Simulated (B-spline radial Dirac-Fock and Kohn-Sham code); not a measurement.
Photoabsorption cross section of Be by shell

System: atomic beryllium, configuration [He] 2s2.

Input file task.json (cfg lists n, l and occupation; rrms is the nuclear radius in fm):

```json
{"items": [{
  "Z": 4,
  "q": 0,
  "cfg": [[1, 0, 2], [2, 0, 2]],
  "A": 9,
  "rrms": 2.519,
  "do": ["binding", "quiet", "photo"],
  "hv": [27.9, 34.4, 50.7, 73.2, 117.0, 136.0, 162.0, 177.0, 301.0, 508.0, 628.0, 732.0, 848.0, 1800.0, 2250.0, 3000.0, 3440.0, 8540.0, 13900.0, 63800.0, 75900.0, 114000.0, 141000.0, 148000.0]
}]}
```

Run with: `python xray_run.py task.json out`

The computed values come from a radial B-spline solver: independent-particle photoionisation in a Dirac-Hartree-Slater potential with a Latter tail, all multipoles, thresholds from Dirac-Fock ΔSCF.

Computed thresholds (eV): K 123.3, L1 8.05.

```csv
photon energy (eV),total (b),K (%),L (%),tabulated (b)
27.9,1.008e+06,–,100.0,–
34.4,770600,–,100.0,–
50.7,411400,–,100.0,–
73.2,209600,–,100.0,–
117,75760,–,100.0,–
136,2.012e+06,97.3,2.7,–
162,1.390e+06,97.5,2.5,–
177,1.141e+06,97.5,2.5,–
301,285500,97.3,2.7,–
508,66580,97.0,3.0,–
628,36120,96.9,3.1,–
732,23070,96.8,3.2,–
848,14930,96.8,3.2,–
1800,1541,96.7,3.3,1537
2250,772.6,96.6,3.4,770.9
3000,313.0,96.6,3.4,312.7
3440,202.7,96.6,3.4,202.6
8540,10.63,96.5,3.5,10.65
13900,2.117,96.5,3.5,2.122
63800,0.01259,96.5,3.5,0.01264
75900,0.007012,96.5,3.5,0.007034
114000,0.001789,96.5,3.5,0.001794
141000,0.0008823,96.5,3.5,0.0008845
148000,0.0007517,96.5,3.5,0.0007535
```

Tabulated values: Elam, Ravel and Sieber (2002) photoabsorption table (xraylib 4.2).

Question: With what power of the photon energy does the total fall between 141000 and 148000 eV?

Answer: As E^-3.31. The non-relativistic Born limit for an s electron far above threshold is E^-3.5; near threshold and at relativistic energies the fall is slower.

Run: 0.98 s of CPU time on 1 thread of Neoverse-V2 (shared host), peak memory 0.35 GiB.
